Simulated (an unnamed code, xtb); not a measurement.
Final energies of C2H12Si3 (drawn as C[SiH2]C([SiH3])[SiH3]), multiplicity 1 in kcal/mol relative to the start "positions of C3 and Si4 exchanged", each level at its own relaxed geometry (xtb for GFN2-xTB, else the unnamed code in def2-TZVP; the unnamed code runs restricted). An optimiser finds the nearest stationary point, so a lower structure may exist.

The structure taken as zero, at PBE0/def2-TZVP:

```xyz
17

C      2.5169    -1.0814    -0.2538
Si     1.5598     0.4753     0.1798
C     -1.5922     1.9861    -0.1759
Si    -0.6805     0.3702    -0.5115
Si    -1.7515    -1.4304     0.5406
H      2.5157    -1.2489    -1.3331
H      3.5547    -0.9995     0.0770
H      2.0752    -1.9580     0.2251
H      2.2083     1.6620    -0.4531
H      1.5958     0.6996     1.6550
H     -0.6962     0.0879    -1.9801
H     -1.1036     2.8162    -0.6910
H     -2.6258     1.9290    -0.5242
H     -1.6048     2.2103     0.8930
H     -3.1581    -1.5800     0.0722
H     -1.0344    -2.7063     0.2630
H     -1.7794    -1.2324     2.0171
```
Charge 0, spin multiplicity 1.

Some of these ends are very flat (a mode under 20 cm⁻¹), so their symmetry is not resolved and earns no star.

```tsv
start	ends at PBE0 as	GFN2-xTB	PBE	PBE0
positions of C3 and Si4 exchanged	C[SiH2][Si@H](C)[SiH3] (C1)	0.0	0.0	0.0
all coordinates scaled by 0.85	same bonds (C1)	-11.4	4.0	?
positions of C1 and Si4 exchanged	C[C@H]([SiH3])[SiH2][SiH3] (C1)	-8.9	16.6	?
```

Question: Estimate the withheld PBE0 energies.

Answer: 
- all coordinates scaled by 0.85, PBE0: 1.9
- positions of C1 and Si4 exchanged, PBE0: 15.9
